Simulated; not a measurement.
`C[NH][InH][F]`. Total charge 0; spin multiplicity 1. In takes the def2 core potential.

```xyz
9

C     0.8566    0.9883    0.1071
N     0.5713   -0.4044   -0.1628
In   -1.2312   -1.2320   -0.1124
F    -2.4450    0.2306    0.3793
H     1.5411    1.1125    0.9554
H     1.3006    1.4951   -0.7588
H    -0.0678    1.5132    0.3539
H     1.3839   -0.9495   -0.3983
H    -1.9095   -2.7538   -0.3636
```

List the harmonic frequencies (cm⁻¹, unscaled) at PBE0-D4/def2-TZVP. (An estimate is asked.)

Computed: 82, 107, 151, 268, 372, 428, 439, 575, 588, 1089, 1133, 1134, 1382, 1458, 1490, 1510, 1923, 3002, 3046, 3123, 3635.

Is this a minimum?

Yes, all 21 modes are real.

Give the ideal-gas thermochemistry at 298.15 K and 1 bar (rigid rotor, harmonic oscillator; point group Cs, symmetry number 1).

Zero-point energy 161.1 kJ/mol; H(298) − E = 181.3 kJ/mol; entropy 347.8 J/(mol·K), of which translation 172.5, rotation 110.9, vibration 64.4; G(298) − E = 77.6 kJ/mol. Modes under 100 cm⁻¹ are hindered rotations or soft bends, so the harmonic entropy is rough.

And at 400, 500, 600, 800 and 1000 K?


| T (K) | H − E (kJ/mol) | S (J/mol/K) | G − E (kJ/mol) |
| --- | --- | --- | --- |
| 400 | 191.9 | 378.3 | 40.6 |
| 500 | 203.6 | 404.3 | 1.5 |
| 600 | 216.4 | 427.7 | -40.2 |
| 800 | 244.8 | 468.4 | -129.9 |
| 1000 | 276.0 | 503.1 | -227.1 |

Wall-clock times of runs on this molecule (9 atoms): PBE0-D4/def2-TZVP relaxation, 17 s; PBE0-D4/def2-TZVP vibrational analysis, 95 s. They ran on 4 threads (processor not recorded). The program was a development build.
